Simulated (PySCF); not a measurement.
Quadrupole couplings in trans-Zr(PH3)2Cl4 ([PH3]->[Zr](<-[PH3])([Cl])([Cl])([Cl])[Cl], Cl4H6P2Zr)

Cartesian coordinates in Å; atom numbers follow the order of the lines, from 1:
```xyz
13

Zr    0.039    0.083    0.002
P    -0.077   -0.044    2.794
H     0.519    1.043    3.482
H     0.643   -1.108    3.388
H    -1.298   -0.136    3.508
P     0.003   -0.101   -2.791
H     1.090    0.510   -3.464
H    -1.067    0.571   -3.430
H    -0.038   -1.341   -3.478
Cl    2.325    0.159    0.742
Cl   -2.325    0.260    0.306
Cl    0.156    2.349   -0.799
Cl    0.061   -2.298   -0.237
```

Calculated values (PySCF 2.14 with density-fitted X2C routines): field gradients with picture change, PBE0/pcSseg-1 (x2c-TZVPall-2c with s functions decontracted on Zr, pcSseg-1 with s functions decontracted on P, pcSseg-1 with s functions decontracted on Cl), 2c X2C, spin–orbit coupling included (SNSO), no solvent, finite nuclei, structure from PBE0-D3(BJ)/def2-SVP.

Quadrupole moments (barn): 91Zr -0.176, 35Cl -0.08165. Density functionals give field gradients at transition metals only roughly, most of all for d10 centres.

Question: Give Vzz, the asymmetry η and eQq/h.

Answer: 
```
nucleus                atoms  Vzz (au)     η  eQq/h (MHz)
   91Zr                  Zr1     1.306  0.10        -54.0
   35Cl  Cl10/Cl11/Cl12/Cl13     0.703  0.50       -13.49
```

Question: Where would the pure NQR of 35Cl at Cl10/Cl11/Cl12/Cl13 lie?

Answer: I = 3/2: ν = ½|eQq/h|(1 + η²/3)^½ = 7 MHz, an estimate for the free molecule; solids mostly lie some per cent lower.

Question: What do the heavy atoms' gradients become without picture change?

Answer: 
```tsv
atoms	with picture change	without
Zr1	1.306	1.353
```

Vzz in au. Without picture change the untransformed operator acts on decoupled orbitals, whose amplitude near the nucleus is too large.

Time and hardware: the PySCF run behind this (13 atoms in its input) took 15 min (wall time) on one thread of AMD EPYC 7R43, with a peak memory of 2.3 GiB. The host was shared, so the time is rough.
